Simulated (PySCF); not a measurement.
Static response to an electric field

Species: N-methylpyrrolidin-2-one, C₅H₉NO.
Structure used (PBE0-D3(BJ)/def2-SVP), in Å, numbered top down from 1:
```xyz
16
C5H9NO angstrom
C      2.143   -0.067    0.290
N      0.724   -0.095    0.104
C      0.022    0.843   -0.737
C     -1.394    0.259   -0.812
C     -1.527   -0.534    0.483
C     -0.096   -0.895    0.851
O      0.269   -1.709    1.670
H      2.481    0.904    0.694
H      2.677   -0.250   -0.657
H      2.398   -0.859    1.008
H      0.029    1.859   -0.292
H      0.500    0.922   -1.728
H     -1.465   -0.419   -1.676
H     -2.160    1.036   -0.938
H     -1.936    0.072    1.309
H     -2.145   -1.439    0.412
```

Level: CAM-B3LYP/def2-SVPD (PySCF), static field, nuclei fixed, core orbitals frozen in the response. The polarisability tensor in these axes (au):

```
x    75.56   2.29   0.12
y     2.29  66.12 -10.62
z     0.12 -10.62  65.33
```

**Question.** Diagonalise the tensor; give its mean and Δα, where Δα² is half the sum of the squared differences of the eigenvalues.

**Answer.** Principal values 54.97, 74.43 and 77.62 au; mean 69.00 au = 10.23 Å³ = 11.38 × 10⁻⁴⁰ C²·m²/J; Δα = 21.24 au (31 % of the mean).

**Question.** What is the dipole moment, and where does it point?

**Answer.** (-0.50, 2.98, -2.80) D, 4.12 D in size, pointing from the negative to the positive side. Measured along this direction, the outermost atoms are O7 at the negative end and H12 at the positive end.

**Question.** How large is μ²/3kT at 298 K beside α?

**Answer.** In Gaussian units μ²/3kT = 137.46 Å³ against 10.23 Å³, a ratio of 13.44; the Debye molar polarisation (4π/3)N_A(α + μ²/3kT) is 372.5 cm³/mol, leaving out the vibrational part.

**Question.** Find the Langevin capture rate constant for O2+ (31.990 u) meeting this molecule (99.068 u), k = 2.342 × 10⁻⁹ cm³/s × √(α in Å³ / reduced mass in u).

**Answer.** The reduced mass is 24.18 u, so k = 1.52 × 10⁻⁹ cm³/s. The formula leaves out the permanent dipole, which adds to the capture rate.

**Question.** Directions of the eigenvectors, and the extent of the frame along each?

**Answer.** Largest value along (0.63, 0.59, -0.51), where the nuclei span 4.27 Å; middle along (0.77, -0.41, 0.49), 5.24 Å; least along (-0.08, 0.70, 0.71), 2.51 Å. The strongest response doesn't lie along the longest of the three spans.

**Question.** What would n − 1 = 2πNα be for an ideal gas of these molecules at 273.15 K and 1 atm, electronic part alone?

**Answer.** N = p/kT = 2.6868 × 10¹⁹ cm⁻³, so n − 1 = 2π × N × 10.23 × 10⁻²⁴ cm³ = 1726 × 10⁻⁶ at long wavelengths, for an ideal gas.

**Question.** Sum over states: ᾱ = Σ f/ω², ω in Eh. What share falls to these 10 lowest TDDFT singlets (eV, f)? 5.85, 0.0008; 6.50, 0.0255; 7.04, 0.1420; 7.15, 0.1109; 7.45, 0.0095; 7.63, 0.0040; 7.93, 0.0331; 7.99, 0.0052; 8.14, 0.0129; 8.41, 0.0031.

**Answer.** They add up to 5.00 au, 7.2 % of the 69.00 au; the largest single term is 2.12 au, from the state at 7.04 eV. Terms in order: 0.02, 0.45, 2.12, 1.61, 0.13, 0.05, 0.39, 0.06, 0.14, 0.03 au. Higher excitations give the rest. The strengths listed sum to 0.347.

The structure is a single PBE0-D3(BJ)/def2-SVP conformer in the gas phase; no vibrational or solvent corrections.

Cost: the TDDFT CAM-B3LYP/def2-SVPD run behind this (16 atoms in its input) took 4.9 min on one thread (processor not recorded).
